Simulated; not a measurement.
Reactions of BFGeH₆OSi, SMILES `[BH2][GeH2][O][SiH2]F`.

Computed with an electronic-structure code on PBE0-D4/def2-TZVP structures; ΔE is electronic, products minus reactants. CCSD(T)/CBS is the MP2 limit (def2-TZVPP, def2-QZVPP) plus CCSD(T) − MP2 in def2-TZVPP, frozen cores. This one scheme is used for every species. def2 core potentials past Kr. For Ge, Sn outer-core shells are correlated without core-valence functions, which leaves a few kJ/mol of doubt a bond. Scalar relativity is left out up to krypton. One conformer a species, not always the lowest.

```csv
reaction,MP2/CBS(def2) (kJ/mol),CCSD/CBS(def2) (kJ/mol),CCSD(T)/CBS(def2) (kJ/mol)
`[BH2][GeH2][O][SiH2]F` + HCl → `[BH2][GeH2][Cl]` + `O[SiH2]F`,-40,-37,-37
`[BH2][GeH2][O][SiH2]F` + ethanol → `OC[SiH2]F` + `[BH2][GeH2][O]C`,216,212,209
`[BH2][GeH2][O][SiH2]F` + `[CH3][SnH2][SiH3]` → `[BH2][SnH]([CH3])[SiH3]` + `F[SiH2][O][GeH3]`,-9,-3,-5
`[BH2][GeH2][O][SiH2]F` + `F[SiH2]C[SiH3]` → `[BH2][GeH2][CH2][SiH3]` + `F[SiH2]O[SiH2]F`,-77,-74,-74
`[BH2][GeH2][O][SiH2]F` + propane → `CC[SiH2]F` + `[BH2][GeH2][O]C`,191,188,185
`[BH2][GeH2][O][SiH2]F` + `CBBN` → `[BH2][GeH2][BH]N` + `CBO[SiH2]F`,-136,-130,-134
`[BH2][GeH2][O][SiH2]F` + CH₃OH → `[BH2][GeH2][O]C` + `O[SiH2]F`,11,14,12
`[BH2][GeH2][O][SiH2]F` + `[NH2][ZnH]` → `[BH2][Zn][NH2]` + `F[SiH2][O][GeH3]`,2,5,4
`[BH2][GeH2][O][SiH2]F` + `CN[SiH2][SiH3]` → `F[SiH2]N[SiH2][SiH3]` + `[BH2][GeH2][O]C`,61,61,59
`[BH2][GeH2][O][SiH2]F` + `OCO` → `[BH2][GeH2][OH]` + `OCO[SiH2]F`,22,24,23
```

Largest T1 diagnostic: 0.016, for `[NH2][ZnH]`.

Wall times of runs on species here (2 to 13 atoms): PBE0-D4/def2-TZVPP single point (26 runs), 0.2 to 6.5 s each on 2 to 4 threads; CCSD(T)/def2-TZVPP single point (24 runs), 0.25 s to 6.8 min each on 2 to 4 threads, plus one NVIDIA H100 GPU for one of the runs. They ran on various AMD EPYC, Arm Neoverse and Intel Xeon processors (where recorded). Some hosts and some GPUs were shared, and the program was a development build.
